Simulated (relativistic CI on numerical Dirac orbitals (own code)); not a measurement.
Radial Dirac CI calculation of Au: levels, rates and radial parameters.

Command:

```sh
python run_levels.py task.json out
```

Input:

```
atom Au  Z=79  charge=0  electrons=79
nucleus A=197  rms_radius_fm=5.4371
hamiltonian dirac-coulomb  breit=on  qed=on  c_scale=1
orbitals kli  potential=per-configuration
slater_scale 0.85
correlation p86
mixing on
configurations
  [Xe] 4f14 5d10 6s
  [Xe] 4f14 5d9 6s2
  [Xe] 4f14 5d10 6p
  [Xe] 4f14 5d9 6s 6p
  [Xe] 4f14 5d10 7s
  [Xe] 4f14 5d10 7p
  [Xe] 4f14 5d10 6d
  [Xe] 4f14 5d10 8s
  [Xe] 4f14 5d10 8p
  [Xe] 4f14 5d10 5f
  [Xe] 4f14 5d10 7d
  [Xe] 4f14 5d10 9s
  [Xe] 4f14 5d8 6s 6p2
  [Xe] 4f14 5d10 9p
  [Xe] 4f14 5d10 5g
  [Xe] 4f14 5d10 6f
  [Xe] 4f14 5d10 8d
  [Xe] 4f14 5d10 10s
  [Xe] 4f14 5d10 10p
  [Xe] 4f14 5d8 6s2 6p
  [Xe] 4f14 5d9 6s 8s
  [Xe] 4f14 5d9 6s 8p
  [Xe] 4f14 5d9 5f 6s
  [Xe] 4f14 5d9 6s 7d
  [Xe] 4f14 5d9 6s 7s
  [Xe] 4f14 5d9 6s 9s
  [Xe] 4f14 5d9 6s 9p
  [Xe] 4f14 5d9 5g 6s
  [Xe] 4f14 5d9 6s 6f
  [Xe] 4f14 5d9 6s 8d
  [Xe] 4f14 5d9 6s 10s
  [Xe] 4f14 5d9 6s 10p
end
```

Hardware: one thread of Neoverse-N1, on a shared host. Rates were computed among at most 60 levels.

Task: How large is the problem, and how long does it take?

Result: 595 determinants at the lowest M give 595 levels; 353 SCF iterations in all; about 7 s of CPU and 0.16 GiB at the peak.
